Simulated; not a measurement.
Pulling on the Zn1–Br3 bond in BrHZn (SMILES [ZnH][Br]) (multiplicity 1 held, fragments rigid). Energies count from the point at 2.258 Å.
Geometry at that point (charge 0, multiplicity 1):
```xyz
3

Zn     0.00000     0.00000    -1.17427
H      0.00000     0.00000    -2.69788
Br     0.00000     0.00000     1.08360
```

R- and RO- levels are restricted; in cc, def2 and unpolarised 6-31G sets they are followed outwards from rest. U- levels take the lowest unrestricted solution at each point, which mixes spins at long bonds. Curves can end on different states.

Cores are frozen in the correlated methods. Filled d and f shells under p-block atoms count as core.

Programs: an electronic-structure code with Gaussian orbitals.

Problem. One of these levels gives 337.7 kJ/mol for the energy at R = 7.225 Å. Which one is it?
A. U-MP2/def2-SVP
B. R-SCS-MP2/def2-SVP
C. R-CCSDT(Q)/def2-SVP

Solution. C, R-CCSDT(Q)/def2-SVP. The others give 419.9 (U-MP2/def2-SVP), 504.5 (R-SCS-MP2/def2-SVP). This far out, coupled cluster on a closed-shell reference breaks down: the R-CCSDT(Q) value lies well below what U-CCSD(T) gives in the same basis, which is a failure of the method and not the bond's true energy.

Doubts at one or more of the structures used: a spin-contaminated determinant (U-MP2/def2-SVP); a restricted determinant that unrestricted orbitals would lower (R-SCS-MP2/def2-SVP, R-CCSDT(Q)/def2-SVP); other coupled-cluster roots lie near (R-CCSDT(Q)/def2-SVP); T1 above 0.05 (R-CCSDT(Q)/def2-SVP).
